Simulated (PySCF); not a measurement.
C₂H₇OSi, charge +1, singlet, at a GFN2-xTB geometry (a state made from the parent by changing its charge), with bond 9-3 at 1.4 times its length. Base run: CASSCF(6,6)/STO-3G (PySCF).

PySCF was given this input:
```python
from pyscf import gto, scf, mcscf
import numpy

mol = gto.Mole()
mol.atom = '''
    C     1.68399275   -0.75627949    0.18662392
    Si   -0.01381638    0.00313002   -0.00052873
    C    -1.71508915   -0.72275243    0.29665424
    O     0.12122389    1.49745351   -0.49249098
    H     1.86753765   -1.08765356    1.20863016
    H     1.80838456   -1.62955485   -0.45361907
    H     2.45673801   -0.03061478   -0.07744533
    H    -2.32074442   -0.70398800   -0.61195803
    H    -2.47987376    0.06509681    1.36069445
    H    -1.67002799   -1.75793249    0.63252440
    H    -0.47030742    2.22048985   -0.70715399
'''
mol.basis = 'sto-3g'
mol.charge = 1
mol.verbose = 4
mol.build()

mf = scf.RHF(mol)
mf.kernel()
mc = mcscf.CASSCF(mf, 6, 6)
mc.fix_spin_(ss=0.0)
mc.kernel()
occ = numpy.linalg.eigvalsh(mc.fcisolver.make_rdm1(mc.ci, mc.ncas, mc.nelecas))[::-1]
ss = mc.fcisolver.spin_square(mc.ci, mc.ncas, mc.nelecas)[0]
print('natural occupations', occ.round(4), ' <S^2>', round(ss, 4))
```

Each row names what was changed in the base input (with any setting that the change needs).

```json
[
 {"change": "base", "ΔE vs base (mEh)": "0.000", "natural occupations": "1.98 1.97 1.92 0.08 0.03 0.02", "<S^2> of the state": "0.00"},
 {"change": "conv_tol = 1e-5", "ΔE vs base (mEh)": "0.010", "natural occupations": "1.98 1.97 1.92 0.08 0.03 0.02", "<S^2> of the state": "0.00"},
 {"change": "active space = 8 electrons, 7 orbitals", "ΔE vs base (mEh)": "-12.521", "natural occupations": "2.00 1.97 1.96 1.92 0.08 0.05 0.03", "<S^2> of the state": "0.00"},
 {"change": "correction = SC-NEVPT2", "ΔE vs base (mEh)": "-157.5", "natural occupations": "1.98 1.97 1.92 0.08 0.03 0.02", "<S^2> of the state": "0.00"},
 {"change": "state_average = 2 states", "ΔE vs base (mEh)": "(withheld)", "natural occupations": "-", "<S^2> of the state": "-"},
 {"change": "active space = 2 electrons, 4 orbitals", "ΔE vs base (mEh)": "(withheld)", "natural occupations": "(withheld)", "<S^2> of the state": "0.00"},
 {"change": "solver = newton", "ΔE vs base (mEh)": "0.308", "natural occupations": "1.97 1.97 1.92 0.08 0.03 0.03", "<S^2> of the state": "0.00"},
 {"change": "orbitals = fixed (CASCI); correction = SC-NEVPT2", "ΔE vs base (mEh)": "-156.7", "natural occupations": "1.99 1.98 1.95 0.05 0.02 0.01", "<S^2> of the state": "0.00"},
 {"change": "orbitals = fixed (CASCI)", "ΔE vs base (mEh)": "(withheld)", "natural occupations": "1.99 1.98 1.95 0.05 0.02 0.01", "<S^2> of the state": "0.00"},
 {"change": "fix_spin_ = off", "ΔE vs base (mEh)": "0.000", "natural occupations": "1.98 1.97 1.92 0.08 0.03 0.02", "<S^2> of the state": "0.00"},
 {"change": "start = MP2 natural orbitals", "ΔE vs base (mEh)": "0.000", "natural occupations": "1.98 1.97 1.92 0.08 0.03 0.02", "<S^2> of the state": "0.00"}
]
```

### Question
What belongs in the gaps?

### Answer

- state_average = 2 states, ΔE vs base (mEh): 11.451
- active space = 2 electrons, 4 orbitals, ΔE vs base (mEh): 29.710
- active space = 2 electrons, 4 orbitals, natural occupations: 1.92 0.08 0.00 0.00
- orbitals = fixed (CASCI), ΔE vs base (mEh): 33.161

Active orbitals are taken around the Fermi level unless the row says otherwise; CASSCF can end in different local minima, and two programs can end on different orbitals. State-averaged rows give the lowest state.
